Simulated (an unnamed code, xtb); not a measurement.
One start, two levels: Cl2H6Si3, drawn as [SiH3][Si@H](Cl)[SiH2]Cl.

```xyz
11

Cl    -2.1548     1.8579    -0.7068
Cl     2.2629    -1.1548    -1.0409
Si    -0.0327    -0.8767     1.6295
Si     0.2745    -0.6972    -0.5739
Si    -0.1740     1.3964    -1.2026
H      0.2596    -2.2538     2.0537
H      0.8687     0.0562     2.3214
H     -1.4276    -0.5429     1.9530
H     -0.6256    -1.6251    -1.2743
H      0.0144     1.5226    -2.6553
H      0.7344     2.3175    -0.5039
```
Charge 0, spin multiplicity 1.

With GFN2-xTB in xtb the first stationary point (minimum) lies 7.81 kcal/mol below the start; the intended bonds are there; point group C1.

Question: What does PBE0/def2-TZVP, restricted (unnamed code) give from the same start?

Answer: The same connectivity: the first stationary point (minimum) lies 4.84 kcal/mol below the start; the intended bonds are there; point group C1.
Bond lengths (Å): Cl1–Si5 2.065, Cl2–Si4 2.075, Si3–Si4 2.343, Si3–H6 1.486, Si3–H7 1.486, Si3–H8 1.486, Si4–Si5 2.343, Si4–H9 1.488, Si5–H10 1.484, Si5–H11 1.484; angles (°): Si4–Si3–H6 109.5, Si4–Si3–H7 109.3, Si4–Si3–H8 109.4, H6–Si3–H7 109.5, H6–Si3–H8 109.6, H7–Si3–H8 109.5, Cl2–Si4–Si3 109.0, Cl2–Si4–Si5 106.7, Cl2–Si4–H9 107.5, Si3–Si4–Si5 113.3, Si3–Si4–H9 110.8, Si5–Si4–H9 109.3, Cl1–Si5–Si4 107.9, Cl1–Si5–H10 108.2 (the first ones only). PBE0: Another start of this set ends 2.67 kcal/mol lower at this level ([SiH3][SiH2][SiH](Cl)Cl; C1). Bonds are judged by distance (1.2 times the sum of covalent radii, 1.32 for bridging hydrogen, 1.5 where pieces are held stiffly; atoms across a flat four-ring of two O, N, S or halogen bridges, and doubly bridged s-block atoms, are not joined).
